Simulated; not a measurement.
Reactions of C$_{2}$H$_{7}$B$_{2}$Cl, SMILES `BBCCCl`.

Isolated molecules relaxed with PBE0-D4/def2-TZVP; ΔE leaves out vibrations. CBS: MP2 limit from def2 TZ/QZ plus the TZ coupled-cluster correction, frozen cores. This one scheme is used for every species. DFT in def2-TZVPP. B3LYP here is the variant with VWN-RPA as its local correlation; programs differ in this. For Ga outer-core shells are correlated without core-valence functions, which leaves a few kJ/mol of doubt a bond. Scalar relativity is left out up to krypton. One conformer a species, not always the lowest.

| reaction | PBE0-D4 (eV) | B3LYP-D4 (eV) | ωB97X-V (eV) | CCSD(T)/CBS(def2) (eV) |
| --- | --- | --- | --- | --- |
| `BBCCCl` + `[OH][AlH][OH]` → `B[O][AlH][OH]` + `BCCCl` | -1.43 | -1.54 | -1.51 | -1.53 |
| `BBCCCl` + dimethyl ether → `BBCOC` + `CCCl` | 0.00 | -0.01 | -0.01 | 0.01 |
| `BBCCCl` + H₂O → `BBO` + `CCCl` | -1.23 | -1.31 | -1.30 | -1.25 |
| `BBCCCl` + SiH₄ → `BB[SiH3]` + `CCCl` | -0.02 | 0.02 | 0.04 | 0.04 |
| `BBCCCl` + `NB(O)Cl` → `BOB(N)Cl` + `BCCCl` | -1.17 | -1.29 | -1.26 | -1.31 |
| `BBCCCl` + NH₃ → `BBN` + `CCCl` | -1.29 | -1.33 | -1.31 | -1.29 |
| `BBCCCl` + HCl → `ClCCl` + `BBC` | 0.37 | 0.34 | 0.37 | 0.40 |
| `BBCCCl` + `N=CO` → `BBC(=N)O` + `CCCl` | 0.14 | 0.09 | 0.13 | 0.13 |
| `BBCCCl` + `[NH2][GaH2]` → `[NH2][GaH][CH2]Cl` + `BBC` | -0.19 | -0.21 | -0.18 | -0.25 |
| `BBCCCl` + CH₃OH → `OCCCCl` + `BB` | 0.34 | 0.33 | 0.28 | 0.30 |

Largest T1 diagnostic: 0.015, for `BBC(=N)O`.

Wall-clock times of runs on species here (2 to 13 atoms): PBE0-D4/def2-TZVPP single point (25 runs), 0.2 to 3.7 s each; wB97X-V/def2-TZVPP single point (25 runs), 0.5 to 10 s each; PBE0-D4/def2-TZVP relaxation (25 runs), 0.65 s to 2 min each; PBE0-D4/def2-TZVP vibrational analysis (22 runs), 0.8 s to 2.4 min each. They ran on 2 to 4 threads of various AMD EPYC, Arm Neoverse and Intel Xeon processors (where recorded). Some hosts were shared, so the times are rough. The program was a development build.
